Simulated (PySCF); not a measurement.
C₃H₆O₃Sn, SMILES C#C[CH2][Sn]([OH])([OH])[OH].

Geometry optimised at PBE-D3(BJ)/def2-SVP. The def2 effective core potentials stand for the cores of Sn; spin–orbit coupling is left out. One conformer was computed; it need not be the lowest.

Two levels are set side by side: TDA-PBE/def2-SVPD (PySCF) and TDA-PBE0/def2-SVPD (PySCF). Vertical, same geometry. The lowest singlet is HOMO→LUMO 85 % with PBE and HOMO→LUMO 93 % with the other functional; states are paired by order. Differences are taken from unrounded values.

| quantity | TDA-PBE0 |
|---|---|
| lowest singlet excitation (eV) | 5.19 |
| lowest triplet excitation (TDA) (eV) | 4.32 |
| first bright state (f over 0.05) (eV) | 5.19 |
| its oscillator strength | 0.14 |

### Question
What does TDA-PBE give, and how far is it from TDA-PBE0? (Estimate from the structure and the level; the computed values follow.)

### Answer

| quantity | TDA-PBE | TDA-PBE minus TDA-PBE0 |
|---|---|---|
| lowest singlet excitation (eV) | 4.36 | -0.83 |
| lowest triplet excitation (TDA) (eV) | 3.77 | -0.56 |
| first bright state (f over 0.05) (eV) | 4.36 | -0.83 |
| its oscillator strength | 0.09 | -0.05 |

Functionals without exact exchange tend to place singlet excitations lower, as here. Differences between two approximate levels are no errors against the true value.

Rough cost on one machine, each run with all the roots and properties that it gave: TDA-PBE0 against TDA-PBE within a factor of 2.
